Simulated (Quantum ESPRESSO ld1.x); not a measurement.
Problem. Am44+, 51 electrons, occupied as [Kr] 4d10 4f5. Calculated with ld1.x of Quantum ESPRESSO 7.5: scalar-relativistic Kohn-Sham, LDA (Slater exchange, VWN5 correlation), spin-polarised, spherical densities, point nucleus; open shells are filled with parallel spins first. Some entries of the table are withheld. Estimate them.

orbital  occ.  eigenvalue (Ry)  <r> (bohr)  r(max) (bohr)
1s down     1         -9367.63     0.01299         0.0076
1s up       1         -9367.62     0.01299         0.0076
2s up       1         -1885.03     0.05454          0.046
2s down     1         -1884.99     0.05454          0.046
2p up       3         -1571.49     0.05132          0.040
2p down     3         -1571.46     0.05132          0.040
3s up       1         -581.788      0.1403          0.130
3s down     1         -581.157      0.1402          0.130
3p up       3         -495.231      0.1451          0.134
3p down     3         -494.562      0.1450          0.134
3d up       5         -424.799      0.1320          0.109
3d down     5         -424.266      0.1319          0.109
4s up       1         -240.952      0.2917          0.282
4s down     1         -240.093      0.2920          0.282
4p up       3         -210.928      0.3106          0.301
4p down     3         -210.136      0.3110          0.301
4d up       5              (1)      0.3132            (2)
4d down     5              (3)      0.3138            (4)
4f up       5         -157.094      0.2919          0.248
4f down     0         -156.167      0.2926          0.250

Solution. 
(1) 4d up eigenvalue (Ry): -183.426
(2) 4d up r(max) (bohr): 0.298
(3) 4d down eigenvalue (Ry): -182.640
(4) 4d down r(max) (bohr): 0.298

The run behind this took 1 s of wall time on one thread (processor not recorded).
